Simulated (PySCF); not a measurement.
Predicted microwave data (PBE0-D3(BJ)/def2-SVP geometry optimisation, gas phase (PySCF)) for one isomer of C8H14O2:

- Rotational constants: A = 1902, B = 1111, C = 823.3 MHz
- Dipole components: |μa| = 1.97 D, |μb| = 0.32 D, |μc| = 0.52 D
- Inertial defect: -106.83 u·Å²
- κ: -0.47

Question: Which candidate fits, each taken in the one conformer that was computed?
A. `[CH3:1][C@@H:2]1[CH2:3][CH2:4][CH2:5][CH2:6][C@@H:7]1[O:8][CH:9]=[O:10]` with C6–C7–O8–C9 86°, C7–O8–C9–O10 0°, C1–C2–C3–C4 180°, C2–C3–C4–C5 55°, C3–C4–C5–C6 -55°, C4–C5–C6–C7 54°
B. `[CH3:1][C:2](=[O:3])[O:4][CH:5]1[CH2:6][CH2:7][CH2:8][CH2:9][CH2:10]1` with C1–C2–O4–C5 180°, C2–O4–C5–C6 -154°, O4–C5–C6–C7 -177°, C5–C6–C7–C8 55°, C6–C7–C8–C9 -55°, C7–C8–C9–C10 55°
C. `[CH3:1][CH2:2]/[C:3]([CH3:4])=[C:5](/[CH3:6])[O:7][C:8]([CH3:9])=[O:10]` with C1–C2–C3–C4 75°, C3–C5–O7–C8 99°, C5–O7–C8–C9 180°

Answer: A. It is C[C@@H]1CCCC[C@@H]1OC=O, an asymmetric top, point group C1. The candidates at the same level (rigid rotor, commonest isotopes):

```tsv
SMILES	A (MHz)	B (MHz)	C (MHz)	μa (D)	μb (D)	μc (D)	Δ (u·Å²)	point group	rotor
CC(=O)OC1CCCCC1	3095	727.8	654.0	0.81	1.24	1.15	-84.91	C1	near-prolate asymmetric top
CC/C(C)=C(/C)OC(C)=O	1762	1007	768.0	0.19	0.14	1.46	-130.46	C1	asymmetric top
C[C@@H]1CCCC[C@@H]1OC=O	1902	1111	823.3	1.97	0.32	0.52	-106.83	C1	asymmetric top
```

`CC(=O)OC1CCCCC1` has A 63 % too high; `CC/C(C)=C(/C)OC(C)=O` has B 9 % too low. No structure here is proved a minimum.

Timing: 3 timed runs behind this (PBE0-D3(BJ)/def2-SVP geometry optimisation; inputs of 24 atoms) needed 99 s to 7.4 min of wall time each, on one thread (processor not recorded).
